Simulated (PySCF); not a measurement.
Isomers of C3H12AsGa, from PBE0-D3(BJ)/def2-SVP geometry optimisation, gas phase in PySCF 2.14.0. One conformer each, no zero-point energy, no frequencies.

Question: Which is lower in electronic energy at this level?
A. `[CH3:1][CH:2]([CH3:3])[GaH2-:4][AsH3+:5]` with C1–C2–Ga4–As5 -64°: A = 2313, B = 1101, C = 910.2 MHz, dipole 3.17 D
B. `[CH3][Ga]([CH3])([CH3])<-[AsH3]` (Ga(AsH3)Me3): A = 2509, B = 1024, C = 1023 MHz, dipole 2.78 D

Answer: B. That is Ga(AsH3)Me3, `[CH3][Ga]([CH3])([CH3])<-[AsH3]`, 12.4 kcal/mol below the other.

```csv
SMILES,mapped SMILES,E (Eh),relative (kcal/mol),relative (kJ/mol),dipole (D)
[CH3][Ga]([CH3])([CH3])<-[AsH3],–,-4280.98476,0.0,0.0,2.78
C[CH](C)[GaH2-][AsH3+],[CH3:1][CH:2]([CH3:3])[GaH2-:4][AsH3+:5],-4280.96496,12.4,52.0,3.17
```

Run times: of two timed runs behind this (PBE0-D3(BJ)/def2-SVP geometry optimisation), the shorter needed 82 s of wall time and the longer 96 s, on one thread of AMD EPYC 9B45 (where recorded). Some shared hosts.
